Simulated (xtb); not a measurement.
Intended: MoO$_{3}$, charge -1, doublet, geometry from GFN2-xTB (such geometries of metal compounds can be far from the true shape) (the multiplicity is a formal guess), GFN2-xTB with ALPB(water) in xtb.

Here is a job for xtb.
```
$ xtb mol.xyz --gfn 2 --chrg -1 --uhf 1 --alpb water --iterations 3 --json

# file mol.xyz
4

Mo    -0.00000000    -0.00000000    -0.00000000
O     -1.13954781    -1.20572993    -0.10136028
O     -0.10289809     1.32660944    -0.99606585
O      1.24244590    -0.12087951     1.09742613
```

Output, abridged:

```
          :  Broyden damping             0.4000000          :
          :  net charge                         -1          :
          :  unpaired electrons                  1          :
          ...................................................
ERROR STOP

Error termination. Backtrace:

 iter      E             dE          RMSdq      gap      omega  full diag
   1    -13.8698304 -0.138698E+02  0.227E+01    3.41       0.0  T
   2    -14.2606312 -0.390801E+00  0.168E+01    1.04       1.0  T
   3    -14.6349064 -0.374275E+00  0.143E+01    2.35       1.0  T

   *** convergence criteria cannot be satisfied within 3 iterations ***

         #    Occupation            Energy/Eh            Energy/eV
      -------------------------------------------------------------
         1        2.0000           -0.6686332             -18.1944
       ...           ...                  ...                  ...
         7        2.0000           -0.4607594             -12.5379
         8        2.0000           -0.4597234             -12.5097
         9        2.0000           -0.4597144             -12.5095
        10        2.0000           -0.4329969             -11.7824
        11        2.0000           -0.4329899             -11.7823
        12        2.0000           -0.4289224             -11.6716
        13        1.0000           -0.3010146              -8.1910 (HOMO)
        14                         -0.2144737              -5.8361 (LUMO)
        15                         -0.2144702              -5.8360
        16                         -0.0856208              -2.3299
        17                         -0.0856203              -2.3298
        18                          0.0232783               0.6334
       ...                                ...                  ...
        21                          0.2470646               6.7230
      -------------------------------------------------------------
                  HL-Gap            0.0865410 Eh            2.3549 eV
             Fermi-level           -0.3113563 Eh           -8.4724 eV

########################################################################
[ERROR] Program stopped due to fatal error
-3- Single point calculation terminated
-2- xtb_calculator_singlepoint: Electronic structure method terminated
-1- scf: Self consistent charge iterator did not converge
########################################################################

abnormal termination of xtb
```

Q: What went wrong, and how is it mended?

A: --iterations 3 is too few SCF cycles. The run doesn't converge: `-1- scf: Self consistent charge iterator did not converge`. Mend: leave the default.
```diff
-$ xtb mol.xyz --gfn 2 --chrg -1 --uhf 1 --alpb water --iterations 3 --json
+$ xtb mol.xyz --gfn 2 --chrg -1 --uhf 1 --alpb water --json
```
The mended run converges to -14.64141 Eh.
